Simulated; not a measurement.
Species: Sg. Configuration: [Rn] 5f14 6d2 7s2 7d2 (not the ground configuration).

Calculated with a radial shooting solver on a logarithmic mesh with Libxc functionals: Dirac Kohn-Sham, PBEsol, spin-unpolarised, spherical densities, point nucleus; open shells fill j = l - 1/2 first.

Energy parts (hartree):
total: -40818.2969
kinetic: 55830.0011
electron-nucleus: -110798.3400
Hartree: 14770.4437
exchange-correlation: -620.4018

Orbitals (lengths in bohr, moments of r in powers of bohr; r(max) is where P^2 peaks):
1s1/2: occ. 2; eigenvalue (hartree) -6096.721; r(max) 0.006026; small-component weight 1.81e-01
2s1/2: occ. 2; eigenvalue (hartree) -1206.745; r(max) 0.03828; small-component weight 4.39e-02
2p1/2: occ. 2; eigenvalue (hartree) -1167.377; r(max) 0.02593; small-component weight 4.40e-02
2p3/2: occ. 4; eigenvalue (hartree) -873.6662; r(max) 0.03693; small-component weight 3.45e-02
3s1/2: occ. 2; eigenvalue (hartree) -318.1268; r(max) 0.1095; small-component weight 1.53e-02
3p1/2: occ. 2; eigenvalue (hartree) -300.5348; r(max) 0.1004; small-component weight 1.53e-02
3p3/2: occ. 4; eigenvalue (hartree) -230.3873; r(max) 0.1219; small-component weight 1.25e-02
3d3/2: occ. 4; eigenvalue (hartree) -204.7435; r(max) 0.09255; small-component weight 1.24e-02
3d5/2: occ. 6; eigenvalue (hartree) -192.0045; r(max) 0.09794; small-component weight 1.17e-02
4s1/2: occ. 2; eigenvalue (hartree) -88.01723; r(max) 0.2425; small-component weight 5.86e-03
4p1/2: occ. 2; eigenvalue (hartree) -79.84018; r(max) 0.2376; small-component weight 5.75e-03
4p3/2: occ. 4; eigenvalue (hartree) -60.30279; r(max) 0.2775; small-component weight 4.66e-03
4d3/2: occ. 4; eigenvalue (hartree) -48.05119; r(max) 0.2636; small-component weight 4.44e-03
4d5/2: occ. 6; eigenvalue (hartree) -44.73509; r(max) 0.2742; small-component weight 4.20e-03
4f5/2: occ. 6; eigenvalue (hartree) -28.59959; r(max) 0.2262; small-component weight 3.85e-03
4f7/2: occ. 8; eigenvalue (hartree) -27.64797; r(max) 0.2307; small-component weight 3.76e-03
5s1/2: occ. 2; eigenvalue (hartree) -21.65670; r(max) 0.4876; small-component weight 2.13e-03
5p1/2: occ. 2; eigenvalue (hartree) -18.18200; r(max) 0.4954; small-component weight 2.02e-03
5p3/2: occ. 4; eigenvalue (hartree) -12.84481; r(max) 0.5727; small-component weight 1.58e-03
5d3/2: occ. 4; eigenvalue (hartree) -7.92620; r(max) 0.5985; small-component weight 1.35e-03
5d5/2: occ. 6; eigenvalue (hartree) -7.15448; r(max) 0.6216; small-component weight 1.26e-03
6s1/2: occ. 2; eigenvalue (hartree) -3.74316; r(max) 0.9981; small-component weight 5.60e-04
6p1/2: occ. 2; eigenvalue (hartree) -2.62497; r(max) 1.066; small-component weight 4.67e-04
6p3/2: occ. 4; eigenvalue (hartree) -1.68753; r(max) 1.274; small-component weight 3.16e-04
5f5/2: occ. 6; eigenvalue (hartree) -1.56070; r(max) 0.6981; small-component weight 8.02e-04
5f7/2: occ. 8; eigenvalue (hartree) -1.42452; r(max) 0.7127; small-component weight 7.65e-04
7s1/2: occ. 2; eigenvalue (hartree) -0.53248; r(max) 2.374; small-component weight 9.20e-05
6d3/2: occ. 2; eigenvalue (hartree) -0.51573; r(max) 1.622; small-component weight 1.58e-04
6d5/2: occ. 0; eigenvalue (hartree) -0.45026; r(max) 1.718; small-component weight 1.39e-04
7d3/2: occ. 2; eigenvalue (hartree) -0.04403; r(max) 6.471; small-component weight 1.07e-05
7d5/2: occ. 0; eigenvalue (hartree) -0.04060; r(max) 6.778; small-component weight 9.93e-06

The highest occupied level is 7d3/2 at -1.198 eV. The configuration is held as typed, so some empty levels lie below it. The density falls to 0.001 e/bohr^3 at r = 5.04 bohr. Summed over all electrons, <r^2> = 189.1 bohr^2, which gives a Langevin (diamagnetic) susceptibility term of -150 x 10^-6 cm^3/mol.

The calculation behind this took 0.27 s (wall time) on one thread (processor not recorded).
